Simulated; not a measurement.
Reactions of ClGaH$_{2}$, SMILES `[Cl][GaH2]`.

Calculated with an electronic-structure code (gas phase, PBE0-D4/def2-TZVP geometries, no zero-point term in ΔE). CBS: MP2 limit from def2 TZ/QZ plus the TZ coupled-cluster correction, frozen cores. This one scheme is used for every species. Double bonds are as drawn, so ΔE can hold a change between cis and trans. DFT in def2-TZVPP. B3LYP here is the variant with VWN-RPA as its local correlation; programs differ in this. Elements past krypton have def2 core potentials. For As, Ga, Sb, Se outer-core shells are correlated without core-valence functions, which leaves a few kJ/mol of doubt a bond. Scalar relativity is left out up to krypton. One conformer a species, not always the lowest.

```tsv
reaction	B3LYP-D4 (kcal/mol)	r2SCAN-D4 (kcal/mol)	PBE-D4 (kcal/mol)	HF/CBS(def2) (kcal/mol)	CCSD(T)/CBS(def2) (kcal/mol)
`[Cl][GaH2]` + `C[CH2][Ga]([Cl])[O]C(C)C` → `CC(C)[O][GaH][Cl]` + `C[CH2][GaH][Cl]`	0.8	0.5	0.5	0.4	0.7
`[Cl][GaH2]` + `N#CC[SeH]` → `N#[C][GaH][Cl]` + `C[SeH]`	-13.4	-13.7	-12.0	-16.2	-15.8
`[Cl][GaH2]` + `[OH][SbH2]` → `[GaH2][O][SbH2]` + HCl	12.0	13.0	12.6	15.2	11.6
`[Cl][GaH2]` + `C=O` → `O=[CH][GaH2]` + HCl	36.6	36.6	34.2	42.8	36.8
`[Cl][GaH2]` + `BC[SiH2]F` → `B[CH]([GaH2])[SiH2]F` + HCl	24.8	24.7	22.6	32.4	22.1
`[Cl][GaH2]` + `N=CO` → `N=[C](O)[GaH2]` + HCl	34.4	35.4	33.0	40.6	33.5
`[Cl][GaH2]` + `F/C=C(/F)C=C(F)F` → `F/C=[C](/F)[GaH2]` + `FC(F)=CCl`	46.7	48.6	45.5	50.5	45.4
`[Cl][GaH2]` + arsine → `[GaH2][AsH2]` + HCl	16.4	16.6	14.6	20.8	15.6
```

Largest T1 diagnostic: 0.017, for `O=[CH][GaH2]`.

Wall-clock times of runs on species here (2 to 20 atoms): PBE-D4/def2-TZVPP single point (21 runs), 0.25 to 9.1 s each on 2 to 8 threads, plus one NVIDIA H100 GPU for 2 of the runs; PBE0-D4/def2-TZVP vibrational analysis (18 runs), 1.5 s to 2.3 min each on 2 to 8 threads. They ran on various AMD EPYC, Arm Neoverse and Intel Xeon processors (where recorded). Some hosts and some GPUs were shared, and the program was a development build.
